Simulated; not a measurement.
Species: the zinc ion Zn+. Configuration: [Ar] 3d9 4s1 4f1 (not the ground configuration). Method: scalar-relativistic Kohn-Sham, exchange-only PBE, spin-polarised, spherical densities, point nucleus; open shells are filled with parallel spins first; computed with a radial shooting solver on a logarithmic mesh with Libxc functionals.

Normalised radial functions P(r) = r R(r), r in bohr:

r,3p down
0.001947,0.0014
0.002661,0.0024
0.003606,0.0043
0.004926,0.0076
0.006676,0.0133
0.009121,0.0235
0.01246,0.0411
0.01689,0.0699
0.02307,0.1176
0.03127,0.1893
0.04271,0.2952
0.05789,0.4282
0.07909,0.5739
0.1072,0.6715
0.1464,0.6332
0.1984,0.3663
0.2711,-0.1618
0.3674,-0.7780
0.502,-1.2195
0.6858,-1.2325
0.9294,-0.8905
1.27,-0.4524
1.721,-0.1594
2.351,-0.0333
3.186,-0.0038
4.353,-0.0002
5.899,0.0000
8.059,0.0000
10.92,0.0000
14.92,0.0000
20.22,0.0000
27.63,0.0000

3p down: eigenvalue -106.45 eV, 1 radial node at r = 0.249 bohr, <r> = 0.707 bohr, 90 % of the charge inside 1.09 bohr.

Cost: the run behind this took 0.23 s on one thread (processor not recorded).
